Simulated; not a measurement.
Consider the redistribution: `[CH3][GeH]([CH3])[CH3]` + `[SiH]Br` → `[CH3][GeH2][CH3]` + `C[Si]Br`.

Computed with an electronic-structure code on PBE0-D4/def2-TZVP structures; ΔE is electronic, products minus reactants. CBS: MP2 limit from def2 TZ/QZ plus the TZ coupled-cluster correction, frozen cores. DFT in def2-TZVPP. B3LYP here is the variant with VWN-RPA as its local correlation; programs differ in this. HSE06 is defined as in plane-wave codes. For Br, Ge outer-core shells are correlated without core-valence functions, which leaves a few kJ/mol of doubt a bond. Scalar relativity is left out up to krypton.

`[CH3][GeH]([CH3])[CH3]`:

```xyz
14

C     1.198    1.165    0.802
Ge   -0.209   -0.149    0.451
C     0.550   -1.711   -0.450
C    -1.603    0.650   -0.664
H     0.790    2.040    1.310
H     1.979    0.736    1.431
H     1.651    1.492   -0.136
H    -0.831   -0.595    1.796
H     0.997   -1.418   -1.402
H    -0.222   -2.457   -0.648
H     1.324   -2.174    0.165
H    -2.042    1.518   -0.171
H    -1.184    0.973   -1.619
H    -2.398   -0.070   -0.864
```

`[SiH]Br`:

Cartesian coordinates in Å:
```
Si 0.365 -0.634 0.480
Br 0.765 1.262 -0.653
H -1.131 -0.628 0.172
```

`[CH3][GeH2][CH3]`:

Z-matrix (Å, degrees):
```
C
Ge 1 1.955
H 1 1.091 2 110.3
H 1 1.091 2 110.8 3 120.1
H 1 1.091 2 110.3 3 -119.8
C 2 1.955 1 110.6 3 59.9
H 2 1.544 1 109.6 3 -179.2
H 2 1.544 1 109.6 3 -61.0
H 6 1.091 2 110.3 1 59.9
H 6 1.091 2 110.3 1 -59.9
H 6 1.091 2 110.8 1 -180.0
```

`C[Si]Br`:

Z-matrix (Å, degrees):
```
C
Si 1 1.888
H 1 1.093 2 111.1
H 1 1.096 2 110.1 3 120.8
H 1 1.095 2 110.6 3 -121.4
Br 2 2.264 1 98.3 3 179.2
```

```
             level  ΔE (kcal/mol)
           BLYP-D4           -5.4
         r2SCAN-D4           -6.2
             B3LYP           -5.6
           r2SCANh           -6.2
             HSE06           -5.9
     CCSD/def2-SVP           -4.5
     HF/def2-TZVPP           -4.6
SCS-MP2/def2-TZVPP           -3.9
```

What does CCSD(T)/CBS give? (Best estimate.)

Computed: -4.9 kcal/mol. The listed levels differ from it by -0.5, -1.3, -0.7, -1.3, -1.0, 0.4, 0.3, 1.0 kcal/mol.

Largest T1 diagnostic among the species: 0.011.

Leaving LDA and LC-ωPBE aside and taking each functional with its dispersion term where it has one, the values, not all of them listed here, spread over 1.3 kcal/mol, from B97M-V to B2PLYP. LDA lies −1.1 kcal/mol from PBE without D4.

CCSD(T)/CBS has its own doubt, a few kJ/mol and more with outer-core shells, so smaller differences from it don't rank the levels.

Wall times of runs on species here (3 to 14 atoms): BLYP-D4/def2-TZVPP single point (4 runs), 0.8 to 3.9 s each; LC-wPBE/def2-TZVPP single point (2 runs), 2.3 to 5 s each; r2SCAN-D4/def2-TZVPP single point (4 runs), 2.4 to 8 s each; B97M-V/def2-TZVPP single point (4 runs), 3.6 to 12 s each; PBE0-D4/def2-TZVP relaxation (4 runs), 7 to 19 s each; PBE0-D4/def2-TZVP vibrational analysis (4 runs), 13 s to 4.2 min each. They ran on 2 to 4 threads of Intel Xeon Platinum 8488C (where recorded). Some hosts were shared with other jobs. The program was a development build.
